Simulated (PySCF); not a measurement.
Isomers of C4H14OSi2, one GFN2-xTB conformer each. Single-point energies are computed at PBE0/pcSseg-1 (PySCF, gas phase, no added dispersion term), electronic only.

Problem. Rank them by PBE0/pcSseg-1 energy, lowest first (kcal/mol).
A. `[CH3:1][O:2][CH2:3][CH2:4][CH:5]([SiH3:6])[SiH3:7]` with C1–O2–C3–C4 172°, O2–C3–C4–C5 -67°, C3–C4–C5–Si6 178°
B. `CC(C)(C)[SiH2]O[SiH3]`
C. `[CH3:1][SiH:2]([CH3:3])[O:4][SiH:5]([CH3:6])[CH3:7]` with C1–Si2–O4–Si5 -74°, Si2–O4–Si5–C6 -97°

Solution. C (0.0), B (36.7), A (99.9).

As drawn, the lowest has an Si–O bond, which the highest lacks. GFN2-xTB itself gives, in the same order: 18.9, 0.0, 82.1. GFN2-xTB puts CC(C)(C)[SiH2]O[SiH3] lowest instead; measured from each level's own lowest isomer, the values differ by up to 36.7 kcal/mol (CC(C)(C)[SiH2]O[SiH3]: 0.0 against 36.7).

Problem. Which frontier levels, dipoles and rotational constants go with these structures?

Solution. 
```
               SMILES  HOMO (eV, PBE0/pcSseg-1)  LUMO (eV)  dipole (D)       A, B, C (MHz)
  C[SiH](C)O[SiH](C)C                     -7.91       1.11        1.13  2485, 984.7, 874.7
CC(C)(C)[SiH2]O[SiH3]                     -7.66       0.27        0.75  3042, 969.1, 891.9
  COCCC([SiH3])[SiH3]                     -7.66       0.72        2.81  3184, 972.4, 789.8
```

Cost: 3 timed runs behind this (PBE0/pcSseg-1 NMR shielding; inputs of 21 atoms) took 29 to 83 s of wall time each, on one thread of Intel Xeon at 2.7 GHz (where recorded). Some hosts were shared with other jobs, which can slow a run.
